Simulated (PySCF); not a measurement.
ClK, charge +1, doublet, at a GFN2-xTB geometry (such geometries of metal compounds can be far from the true shape) (a state made from the parent by changing its charge; the spin is typed, not shown lowest); CASSCF(7,8)/6-31G* in PySCF.

A correct input:

Input for PySCF:
```python
from pyscf import gto, scf, mcscf
import numpy

mol = gto.M(
    atom='''
K    -0.00000000   -0.00000000   -1.52940830
Cl    0.00000000    0.00000000    1.70933869
''',
    basis='6-31g*',
    charge=1,
    spin=1,
    verbose=4,
)

mf = scf.ROHF(mol)
mf.kernel()
mc = mcscf.CASSCF(mf, 8, 7)
mc.fix_spin_(ss=0.75)
mc.kernel()
occ = numpy.linalg.eigvalsh(mc.fcisolver.make_rdm1(mc.ci, mc.ncas, mc.nelecas))[::-1]
ss = mc.fcisolver.spin_square(mc.ci, mc.ncas, mc.nelecas)[0]
print('natural occupations', occ.round(4), ' <S^2>', round(ss, 4))
```

It converges to -1058.48172 Eh.

Edit:
```diff
 mf.kernel()
-mc = mcscf.CASSCF(mf, 8, 7)
+mc = mcscf.CASSCF(mf, 51, 7)
 mc.fix_spin_(ss=0.75)
```

Q: Predict the outcome of the edited job.

A: The active space reaches past the basis. The run stops with an error: `AssertionError`.

Edit:
```diff
 mf.kernel()
-mc = mcscf.CASSCF(mf, 8, 7)
+mc = mcscf.CASSCF(mf, 7, 8)
 mc.fix_spin_(ss=0.75)
```

Q: What does the program do after this edit?

A: The numbers of orbitals and electrons are swapped; PySCF takes orbitals first. The run stops with an error: `AssertionError`.
